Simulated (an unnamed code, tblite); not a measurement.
Species of one formula, CH3F3Si (singlet), each relaxed with PBE0-D4/def2-SVP in the unnamed code.

The xTB rows come from tblite. LC-ωPBE has ω = 0.4 bohr⁻¹. HSE06 is defined as in plane-wave codes, on full-range PBE exchange. Correlated methods freeze 9 core orbitals.

Other spin states weren't relaxed.

A: SiMeF3 (CH3F3Si)

```xyz
8

C    -0.8516    0.4764    0.1986
F     1.9802    0.5845   -0.1065
F     0.7056   -1.0588   -1.6294
F     0.9958   -1.5852    0.8772
Si    0.7145   -0.3997   -0.1667
H    -1.7044   -0.2155    0.1359
H    -1.0136    1.2930   -0.5204
H    -0.8265    0.9054    1.2112
```

B: Si(CF3)H3 (CH₃F₃Si)

```xyz
8

C     0.4201    0.8093    0.2690
F     1.4941    0.5764    1.0374
F    -0.4132    1.5868    0.9755
F     0.8339    1.5258   -0.7861
Si   -0.4340   -0.8361   -0.2781
H    -1.6423   -0.4767   -1.0692
H    -0.8006   -1.5859    0.9541
H     0.5419   -1.5996   -1.1026
```

Problem. Estimate which lies lowest at each level, and how far above it the others are (eV).

Solution. 
```
              level     A     B
           GFN1-xTB  0.00  5.91
           GFN2-xTB  0.00  4.83
          HF/STO-3G  0.00  2.43
        HF/def2-SVP  0.00  5.98
       HF/def2-TZVP  0.00  6.69
    PBE-D4/def2-SVP  0.00  5.46
   PBE-D4/def2-TZVP  0.00  6.29
revPBE-D4/def2-TZVP  0.00  6.29
r2SCAN-D4/def2-TZVP  0.00  6.61
   PBE0-D4/def2-SVP  0.00  5.66
  PBE0-D4/def2-TZVP  0.00  6.44
 HSE06-D4/def2-TZVP  0.00  6.43
  LC-ωPBE/def2-TZVP  0.00  6.55
       MP2/def2-SVP  0.00  6.26
      MP2/def2-TZVP  0.00  7.02
      CCSD/def2-SVP  0.00  6.00
   CCSD(T)/def2-SVP  0.00  5.94
```
Point groups (tolerance 0.1 Å): A C3v, B not assigned. From def2-SVP to def2-TZVP the PBE0 values move by up to 0.78 eV, so results in the small set are rough.

Timing (inputs of 8 atoms), on AMD EPYC 9R45: CCSD(T)/def2-SVP single point in the unnamed code (2 runs), 2.2 to 2.4 s each on 2 threads. The times give a sense of scale. The hosts were shared with other jobs. The unnamed code was a development build.
